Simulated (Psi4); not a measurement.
The aim was a calculation of isotetrasilane (H$_{10}$Si$_{4}$), singlet, geometry from GFN2-xTB with WB97X/STO-3G run with Psi4 1.11.

Psi4 was given this input:
```
memory 2 GB

molecule {
0 1
Si   -0.01394313    2.09614472   -0.79913652
Si    0.04558500    0.14517732    0.46898895
Si    1.91744944   -1.16426879    0.02240857
Si   -1.94350764   -1.05927062    0.36518505
H     1.20137455    2.90488590   -0.67825699
H    -0.16176468    1.78520261   -2.22362805
H    -1.12917524    2.98053605   -0.45309522
H     0.18280575    0.58219256    1.88074744
H     3.18280585   -0.44523778    0.18824825
H     1.89596136   -1.64599453   -1.36149566
H     2.00972012   -2.35449961    0.87123596
H    -1.95871071   -2.23300110    1.24140469
H    -3.12199303   -0.26661890    0.72371910
H    -2.17919530   -1.55642221   -0.99312418
}

set {
  basis sto-3g
  maxiter 3
}

energy('wb97x')
print_variables()
```

The log (banner, timings and long lists left out):

```
   -------------------------
     A         46      46
   -------------------------
    Total      46      46
   -------------------------

  ==> Iterations <==

                           Total Energy        Delta E     RMS |[F,P]|

   @DF-RKS iter SAD: -1146.62038231333827   -1.14662e+03   0.00000e+00
   @DF-RKS iter   1: -1150.53376586387049   -3.91338e+00   3.81378e-03 ADIIS/DIIS
   @DF-RKS iter   2: -1150.55830350148563   -2.45376e-02   1.11665e-03 ADIIS/DIIS
   @DF-RKS iter   3: -1150.56039500175348   -2.09150e-03   1.33350e-04 ADIIS/DIIS

PsiException: Could not converge SCF iterations in 3 iterations.

  Failed to converge.

Traceback (most recent call last):
  File "psi4", line 375, in <module>
  File "<string>", line 35, in <module>
  File "site-packages/psi4/driver/driver.py", line 533, in energy
  File "site-packages/psi4/driver/procrouting/proc.py", line 2760, in run_scf
  File "site-packages/psi4/driver/procrouting/proc.py", line 2047, in scf_helper
  File "site-packages/psi4/driver/procrouting/scf_proc/scf_iterator.py", line 93, in scf_compute_energy
  File "site-packages/psi4/driver/procrouting/scf_proc/scf_iterator.py", line 86, in scf_compute_energy
  File "site-packages/psi4/driver/procrouting/scf_proc/scf_iterator.py", line 609, in scf_iterate

psi4.driver.p4util.exceptions.SCFConvergenceError: Could not converge SCF iterations in 3 iterations.

Printing out the relevant lines from the Psithon --> Python processed input file:
    H    -2.17919530   -1.55642221   -0.99312418
    """)
    core.IO.set_default_namespace("")
    core.set_global_option("BASIS", "sto-3g")
    core.set_global_option("MAXITER", 3)
--> energy('wb97x')
    print_variables()

!-----------------------------------------------------!
!                                                     !
!  Could not converge SCF iterations in 3 iterations. !
!                                                     !
!-----------------------------------------------------!
```

Problem. Why isn't this the intended calculation, and what should change?

Solution. maxiter is too small. The run doesn't converge: `Could not converge SCF iterations in 3 iterations.`. Mend: leave the default.
```diff
   basis sto-3g
-  maxiter 3
 }
```
The mended run converges to -1150.56045 Eh.
